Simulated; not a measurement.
`CBO` + `BC` → `BCBC` + H₂O  (formal exchange of groups at a B–O bond)

Computed with an electronic-structure code on PBE0-D4/def2-TZVP structures; ΔE is electronic, products minus reactants. CCSD(T)/CBS adds triple-zeta CCSD(T) − MP2 to the extrapolated MP2 energy (def2 sets, frozen cores). This one scheme is used for every species. Functionals use def2-TZVPP. B3LYP here is the variant with VWN-RPA as its local correlation; programs differ in this. HSE06 is defined as in plane-wave codes. Each species was taken in one conformer, which may not be the lowest.

Is it downhill or uphill in electronic energy at CCSD(T)/CBS, and by how much? (Estimate.)

Computed: Uphill: ΔE = +1.27 eV.

What do these levels give: PBE-D4, revPBE-D4, HSE06-D4, CAM-B3LYP-D4, PBE-QIDH, B3LYP, r2SCAN0, CCSD/def2-SVP, MP2/def2-TZVPP, SCS-MP2/def2-TZVPP, CCSD/def2-TZVPP, CCSD/CBS(def2)? (An estimate is asked.)

The program gave: PBE-D4 1.28, revPBE-D4 1.23, HSE06-D4 1.28, CAM-B3LYP-D4 1.40, PBE-QIDH 1.31, B3LYP 1.43, r2SCAN0 1.34, CCSD/def2-SVP 1.57, MP2/def2-TZVPP 1.30, SCS-MP2/def2-TZVPP 1.35, CCSD/def2-TZVPP 1.34, CCSD/CBS(def2) 1.29 eV.

Largest T1 diagnostic among the species: 0.012.

In def2-TZVPP, CCSD(T) changes the Hartree–Fock value by −0.17 eV (the triples alone add −0.02 eV) and MP2 changes it by −0.19 eV. The D4 term adds −0.07 eV with B3LYP and −0.04 eV with PBE0; it sums over pairs of atoms, weighted by their polarisabilities, and B3LYP, whose exchange is more repulsive, gets the larger term.

Wall times of runs on species here (3 to 12 atoms): revPBE-D4/def2-TZVPP single point (4 runs), 0.2 to 3.3 s each; HSE06-D4/def2-TZVPP single point, 1.4 s; B3LYP-D4/def2-TZVPP single point (4 runs), 0.25 to 7.5 s each; PBE0-D4/def2-TZVP vibrational analysis (4 runs), 0.8 s to 3.3 min each. They ran on 2 threads of Arm Neoverse V1 (where recorded). Some hosts were shared, and the program was a development build.
